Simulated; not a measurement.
System: C4H5, net charge 0, doublet state. SMILES: [CH2]C1CC=1
Geometry: optimised at B3LYP-D3(BJ)/def2-TZVP.

Parts of the frozen-core correlation energy in cc-pVTZ (hartree). Frozen orbitals: 4; correlated occupied orbitals by spin: 11 and 10; virtual: 175 and 176.

The UHF reference is spin-contaminated (<S^2> 0.19 over the pure value in the largest basis). 

```csv
term,value
reference (HF),-154.31711
MP2 opposite-spin,-0.46250
MP2 same-spin,-0.14489
CCSD correlation,-0.64942
(T),-0.03024
T1 diagnostic,0.026
largest doubles amplitude,0.060
<S^2> of the reference,0.943
```
